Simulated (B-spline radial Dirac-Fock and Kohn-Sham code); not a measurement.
# Fm⁺: non-radiative channels of the M2 vacancy

System: the Fm⁺ ion, configuration [Rn] 5f12 7s1.

The computed values come from a radial atomic solver: one-electron (LDA, Dirac) transition rates at Dirac-Fock energies. Kinetic energies are configuration averages from the vacuum level; the two-hole energies are estimated from single-hole states.

```
transition  kinetic energy (eV)  width (meV)  share (%)
   M2-M4N1                 8.18          801        4.8
   M2-M4N2                207.3          857        5.2
   M2-M3N4                240.0          196        1.2
   M2-M3N5                308.6          334        2.0
   M2-M5N2                467.1          964        5.8
   M2-M4N3                588.2          433        2.6
   M2-M3N6                    –          463        2.8
   M2-M3N7                    –          355        2.1
   M2-M4N4                901.1          274        1.7
   M2-M4N5                967.2          538        3.3
   M2-M4N6                    –         2680       16.2
   M2-M4N7                    –         4250       25.7
   M2-M4O1               1536.8          215        1.3
   M2-M4O6               1997.9          202        1.2
   M2-M4O7               2000.0          329        2.0
   M2-N2N5               3971.2          256        1.5
```

A dash stands for an energy that rests on an unreliable hole state.

Coster-Kronig rates are the weakest part of this model and often come out 1.5 to 2.5 times too large. The listed channels hold 79 % of the non-radiative rate. Summed by principal shells, of 16.6 eV in all: MMN 76.7 %, MMO 10.7 %, MNN 8.5 %, MNO 2.7 %, MMP 0.8 %, MNP 0.3 %.
